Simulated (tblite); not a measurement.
Level: GFN2-xTB in tblite, geometry and Hessian alike; calculated harmonic values, unscaled, isolated species. The method is semi-empirical: single wavenumbers can be off by several per cent or more. One conformer each. Thermal functions are those of the rigid rotor and harmonic oscillator, without mixing of conformers.

Problem. Order these by their zero-point energy, highest first (kJ/mol).
A. `P#CC1=CSC=C1`
B. `[C]=C=C=S` [singlet]
C. `C=CC(C=C)=NN`
D. `COC(=O)C1CC1`
E. `C#Cc1cpcs1`

Solution. D (318.3), C (314.9), A (159.8), E (152.7), B (33.8).

```tsv
SMILES	atoms	mass (u)	symmetry number	modes under 300 cm⁻¹	ZPE (kJ/mol)	S translation (J/(mol K))	S rotation	S vibration	S	Cp
COC(=O)C1CC1	15	100.05	1	6	318.3	158.0	109.2	57.2	324.4	88.7
C=CC(C=C)=NN	15	96.07	1	5	314.9	157.5	110.6	44.0	312.0	95.1
P#Cc1ccsc1	10	125.97	1	2	159.8	160.9	114.4	32.4	307.6	76.5
C#Cc1cpcs1	10	125.97	1	3	152.7	160.9	113.6	33.0	307.5	84.1
[C]=C=C=S	4	67.97	1	2	33.8	153.2	68.8	19.9	241.8	52.7
```

Entropies and Cp are for 200 K and 1 bar.

Time and hardware: 4 of the runs behind this (GFN2-xTB harmonic vibrations; inputs of 4 to 15 atoms) took 0.03 to 0.4 s of wall time each, on one thread of various Arm Neoverse and Intel Xeon processors. The hosts were shared, so the times are rough.
